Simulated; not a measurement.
Start from `CC[SiH2][GaH2]` and change one atom or group to get `BC[SiH2]CC`.

PBE0-D4/def2-TZVP geometries, multiplicity 1. Each molecule was computed in one conformer, which needn't be the lowest.

Scalar relativity is left out up to krypton.

| property | `CC[SiH2][GaH2]` |
| --- | --- |
| size of the dipole moment (B3LYP/def2-TZVPP) / D | 1.05 |
| LUMO energy (PBE/def2-TZVPP) / eV | -2.78 |
| HOMO–LUMO gap (ωB97M-V/def2-TZVPP) / eV | 9.03 |
| LUMO energy (ωB97M-V/def2-TZVPP) / eV | -0.28 |
| size of the dipole moment (ωB97M-V/def2-TZVPP) / D | 1.01 |
| HOMO energy (PBE/def2-TZVPP) / eV | -6.22 |

Question: Give the same properties after the change, and the shifts. (Estimate.)

Answer: Computed: 
| property | `BC[SiH2]CC` | shift |
| --- | --- | --- |
| size of the dipole moment (B3LYP/def2-TZVPP) / D | 0.94 | -0.11 |
| LUMO energy (PBE/def2-TZVPP) / eV | -2.20 | 0.58 |
| HOMO–LUMO gap (ωB97M-V/def2-TZVPP) / eV | 11.32 | 2.29 |
| LUMO energy (ωB97M-V/def2-TZVPP) / eV | 0.64 | 0.92 |
| size of the dipole moment (ωB97M-V/def2-TZVPP) / D | 0.92 | -0.09 |
| HOMO energy (PBE/def2-TZVPP) / eV | -7.18 | -0.96 |

With PBE0 the HOMO falls by 1.16 eV and the LUMO rises by 0.76 eV, so the gap widens by about 1.92 eV. PBE moves the HOMO by -0.96 eV and ωB97M-V by -1.37 eV. Dipoles are sizes alone; their direction can turn.

Positive LUMOs are unbound, so they and the gaps depend on the basis.

B3LYP here is the variant with VWN-RPA as its local correlation; programs differ in this.

Wall times of runs on species here (13 to 16 atoms): PBE0-D4/def2-TZVPP single point (2 runs), 2.2 to 4.9 s each; B97M-V/def2-TZVPP single point, 4.8 s; wB97M-V/def2-TZVPP single point (2 runs), 7 to 19 s each; PBE0-D4/def2-TZVP relaxation (2 runs), 42 to 67 s each; PBE0-D4/def2-TZVP vibrational analysis, 1.9 min. They ran on 4 threads of Arm Neoverse V1 or Intel Xeon 6975P-C. The hosts were shared with other jobs. The program was a development build.
